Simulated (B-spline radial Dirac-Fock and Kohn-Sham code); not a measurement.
## Diagram lines of Bk⁷⁺

System: berkelium as Bk⁷⁺, configuration [Rn] 5f4.

The run's input, task.json:

```json
{"items": [{
  "Z": 97,
  "q": 7,
  "cfg": [[1, 0, 2], [2, 0, 2], [2, 1, 6], [3, 0, 2], [3, 1, 6], [3, 2, 10], [4, 0, 2], [4, 1, 6], [4, 2, 10], [4, 3, 14], [5, 0, 2], [5, 1, 6], [5, 2, 10], [5, 3, 4], [6, 0, 2], [6, 1, 6]],
  "A": 247,
  "rrms": 5.8153,
  "do": ["binding"]
}]}
```

Run with: `python xray_run.py task.json out`

Model: relaxed Dirac-Fock hole states (ΔSCF) with Breit and QED corrections and a finite nucleus. Program: a radial B-spline solver. A line energy is the difference of two single-hole energies; the list is a selection of electric-dipole transitions between resolved j subshells. The model has no electron correlation.

```
 line  energy (keV)  wavelength (Å)
 K-N3       130.292        0.095159
 K-N2       129.978        0.095389
 K-M3       126.560        0.097965
 K-M2       125.398        0.098873
 K-L3       112.113         0.11059
 K-L2       107.177         0.11568
L1-O3        25.020         0.49554
L2-O4        24.242         0.51145
L1-N3        24.011         0.51636
L1-N2        23.697         0.52321
L2-N4        23.410         0.52963
L2-N1        22.614         0.54827
L1-M3        20.279         0.61138
L2-M4        20.013         0.61951
L3-O5        19.319         0.64179
L1-M2        19.117         0.64855
L3-O1        19.031         0.65148
L3-N5        18.531         0.66907
L3-N4        18.474         0.67112
L2-M1        17.814         0.69599
```

Values without a named source are computed, but for edge energies of neutral atoms, which are taken from tables.
